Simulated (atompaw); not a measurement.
**LDA (PW92) PAW (atompaw) dataset for Fe, scalar-relativistic all-electron reference.**

The input file (atompaw 4.2.0.5):

```
Fe 26
LDA-PW scalarrelativistic loggrid 1500 logderivrange -3 5 201
4 4 3 0 0 0
4 1 0
3 2 6
0 0 0
c
c
c
v
c
c
v
v
3
2.65 2.30 2.20 1.70
y
0.45
n
y
1.25
n
y
0.8
n
y
-0.05
y
0.75
n
custom rrkj gramschmidtortho sinc
4 0 ultrasoft
2.65
2.65
2.65
2.65
1.70
1.70
2.60
2.60
PWSCFOUT
UPFDX 0.0125d0 UPFXMIN -7.d0 UPFZMESH 26.d0
END
```

Command:

```bash
atompaw < Fe.input > Fe.log
```

Output (summary file):

```
Completed calculations for Fe (AE)

 Exchange-correlation type: LDA, Perdew-Wang correlation

 Radial integration grid is logarithmic
 r0 =   3.1899155E-04 h =   8.2937802E-03   n =      1500 rmax =   8.0000000E+01

 Scalar relativistic calculation

 AEatom converged in  44 iterations
   nz     =  26.00
   delta  =       3.233810214846E-15

 All Electron Orbital energies:
  n  l      occupancy      energy
  1  0      2.0000000E+00 -5.1326067E+02
  2  0      2.0000000E+00 -6.0113845E+01
  3  0      2.0000000E+00 -6.8731994E+00
  4  0      2.0000000E+00 -4.0292829E-01
  2  1      6.0000000E+00 -5.1301256E+01
  3  1      6.0000000E+00 -4.4047736E+00
  4  1      0.0000000E+00 -1.0517665E-01
  3  2      6.0000000E+00 -5.6980485E-01

 Total energy
   Total                    :    -2540.37814544585217

 ---
 Completed calculations for Fe (SC)

 Exchange-correlation type: LDA, Perdew-Wang correlation

 Radial integration grid is logarithmic
 r0 =   3.1899155E-04 h =   8.2937802E-03   n =      1500 rmax =   8.0000000E+01

 Scalar relativistic calculation

 SCatom converged in   4 iterations
   nz     =  26.00
   delta  =       8.414417141103E-17

 Valence Electron Orbital energies:
  n  l      occupancy      energy
   4  0      2.0000000E+00 -4.0292829E-01
   4  1      0.0000000E+00 -1.0517665E-01
   3  2      6.0000000E+00 -5.6980484E-01

 Total energy
   Total                    :    -2540.37814544239427
   Valence                  :     -136.47854189372117

 PAW parameters:
       lmax =            3
         rc =    2.6683523539720055
        irc =         1090
   rc_shape =    2.3174068428655659
    rc_vloc =    2.2048932958304786
    rc_core =    1.7049393042408409
   Vloc: Non norm-conserving form with l= 4;e=   0.0000E+00
   Projector type: RRKJ pseudization + Gram-Schmidt ortho.
   Sinc^2 compensation charge shape zeroed at   2.3174E+00

 Number of basis functions     8
 No.   n  nodes  l      Energy         Cp coeff         Occ
  1    4    3    0   -0.4029283E+00  0.1000000E+01  0.2000000E+01
  2  999    4    0    0.4500000E+00  0.1189554E-01  0.0000000E+00
  3    4    2    1   -0.1051767E+00  0.1000000E+01  0.0000000E+00
  4  999    3    1    0.1250000E+01  0.3990137E-01  0.0000000E+00
  5    3    0    2   -0.5698048E+00  0.1000000E+01  0.6000000E+01
  6  999    1    2    0.8000000E+00  0.3660610E+00  0.0000000E+00
  7  999    0    3   -0.5000000E-01  0.1000000E+01  0.0000000E+00
  8  999    1    3    0.7500000E+00 -0.7449298E-01  0.0000000E+00

 Eigenvalues of overlap operator (in the basis of projectors):
    1        5.64170336E-02
    2        1.30245272E-01
    3        1.18983586E+00
    4        2.40222467E+00
    5        5.53547169E+00
    6        6.91771008E+00
    7        8.42877344E+00
    8        3.56942396E+02

 Orbital leakage outside PAW augmentation regions
   orb  is_core?  %out_of_sphere
   1 0    T          -0.00
   2 0    T          -0.00
   3 0    T           0.01
   4 0    F          54.33
   2 1    T           0.00
   3 1    T           0.06
   4 1    F          81.71
   3 2    F           3.61

 Summary of PAW energies
   Total valence energy     :   -136.47854464663601
   Smooth energy            :     14.14737790000795
   One center               :   -150.62592254664398
   Smooth kinetic           :     17.84637671042329
   Vloc energy              :     -0.09265776904013
   Smooth exch-corr         :     -6.24935305572289
   One-center xc            :   -100.22877784367118
```

The run took about 14 s on one core of a shared server CPU.
